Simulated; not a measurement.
Ideal-gas functions of `F[CH2][GaH][I]` at 500 K and 1 bar, from a frequency run at PBE0-D4/def2-TZVP.

Molar mass 230.66 g/mol, point group Cs (symmetry number 1), electronic degeneracy 1, moments of inertia 52.848, 633.966, 683.671 u Å². Harmonic wavenumbers (cm⁻¹, unscaled): 56, 74, 212, 281, 385, 541, 622, 692, 1060, 1240, 1274, 1452, 2013, 3040, 3095.

Use S(trans) = R[1.5 ln M + 2.5 ln T − 1.1517]; rotational temperatures θ = 24.2544 K / I; S(rot) = R[ln(√π/σ · √(T³/θAθBθC)) + 1.5]; for each mode x = 1.438777 ν̃/T, S = R[x/(eˣ − 1) − ln(1 − e⁻ˣ)] and H = RT x/(eˣ − 1); 1 cm⁻¹ = 0.0119627 kJ/mol; R = 8.31446 J/(mol·K).

**Question.** By hand: the entropy, in J/(mol·K).

**Answer.** Translation 187.5. Rotation: θ = 0.4589, 0.0383, 0.0355 K, giving 125.4. Vibration, mode by mode: 23.50, 21.19, 12.55, 10.30, 7.88, 5.43, 4.50, 3.84, 1.66, 1.10, 1.02, 0.67, 0.17, 0.01, 0.01, in all 93.8. Electronic 0.0. Sum 406.7 J/(mol·K).

**Question.** By hand: H − E and G − E in kJ/mol, counted from the electronic energy.

**Answer.** Zero-point energy ½ × 16037 × 0.0119627 = 95.9; thermal vibration 21.9; translation, rotation and pV give 4 RT = 16.6. H − E = 134.4 kJ/mol, and G − E = 134.4 − 500 × 406.7/1000 = -68.9 kJ/mol.

Vibration gives 23 % of the entropy, 44.7 J/(mol·K) of it from the modes under 150 cm⁻¹: soft modes count most, and the harmonic formula is weakest for them. The sum counts one conformer and one mirror image; others add a mixing term.

Wall-clock times of runs on this molecule (7 atoms): PBE0-D4/def2-TZVP relaxation, 61 s; PBE0-D4/def2-TZVP vibrational analysis, 93 s. They ran on 4 threads of Arm Neoverse V1. The hosts were shared, and the program was a development build.
